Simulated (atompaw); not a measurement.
**Cutoff test, hydrogen, PAW (atompaw)**

| Property | Result |
| --- | --- |
| Element | hydrogen (H) |
| Generator | atompaw 4.2.0.5 |
| Type | PAW |
| Functional | PBE |
| Relativity | non-relativistic |
| Frozen core | none |
| Valence charge | 1 |
| Reference configuration | 1s1 |
| Partial waves | 1s (bound): rc 0.70 bohr; 1s channel at 0.55 Ry: rc 0.70 bohr; 2p channel at 0.35 Ry: rc 0.60 bohr |
| Local potential | troulliermartins scheme with l = 2 at 0 Ry, radius 0.50 bohr |
| Core correction | none |
| Augmentation charge | besselshape compensation charge, radius 0.60 bohr; PAW radius 0.70 bohr; waves and projectors: custom polynom vanderbiltortho |

The pseudo-atom Hamiltonian at the reference potential is diagonalised in spherical Bessel functions j_l(qr) that vanish at 20 bohr, with q² up to the cutoff. All-electron valence levels (Ry): 1s -0.4772.

Q: How do the lowest levels (Ry) of each channel move with the cutoff, and are there ghosts?

A:

```csv
cutoff (Ry),s #1,s #2,p #1,p #2,d #1,f #1,f #2,Σ f·Δε (mRy)
8,-0.4203,0.0127,0.0293,0.0998,0.0770,0.1190,0.2589,56.9
12,-0.4436,0.0115,0.0293,0.0998,0.0770,0.1190,0.2589,33.6
18,-0.4601,0.0106,0.0293,0.0998,0.0770,0.1190,0.2589,17.1
25,-0.4675,0.0103,0.0293,0.0998,0.0770,0.1190,0.2589,9.7
30,-0.4710,0.0101,0.0293,0.0998,0.0770,0.1190,0.2589,6.2
40,-0.4748,0.0099,0.0293,0.0998,0.0770,0.1190,0.2589,2.4
50,-0.4762,0.0098,0.0293,0.0998,0.0770,0.1190,0.2589,1.0
60,-0.4768,0.0098,0.0293,0.0998,0.0770,0.1190,0.2589,0.4
400,-0.4772,0.0098,0.0293,0.0998,0.0770,0.1190,0.2589,0.0
```

Result: no extra level below or beside the all-electron valence levels (s, p, d, f tested); 10 mRy is reached at 25 Ry and 1 mRy at 50 Ry.

The atompaw run behind this took 0.19 s on one thread (processor not recorded).
